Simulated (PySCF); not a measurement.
Precursor series Ta OH-CH3. All species are isolated molecules in the gas phase. One relaxed conformer stands for each flexible species; it need not be the lowest.

The HOMO from two functionals at the same geometries (TPSS-D3(BJ)/def2-SVP), both in PySCF: PBE-D3(BJ)/def2-TZVP and B3LYP-D3(BJ)/def2-TZVP. B3LYP has the VWN-RPA correlation part, as in Gaussian. 

| species | PBE-D3(BJ)/def2-TZVP (eV) | B3LYP-D3(BJ)/def2-TZVP (eV) |
|---|---|---|
| 0 of 5 OH replaced by CH3 ([Ta(OH)5]) | -6.89 | -8.30 |
| 2 of 5 OH replaced by CH3 ([Ta(OH)3(CH3)2]) | -5.86 | -6.99 |
| 3 of 5 OH replaced by CH3 ([Ta(OH)2(CH3)3]) | -5.78 | -6.85 |
| 4 of 5 OH replaced by CH3 | -5.72 | -6.77 |

Over these rows, drawn at random from the members with no instability flagged (it was tested for open shells, ions and some series alone), PBE minus B3LYP-D3(BJ): mean +1.17 eV, from +1.05 eV to +1.41 eV.
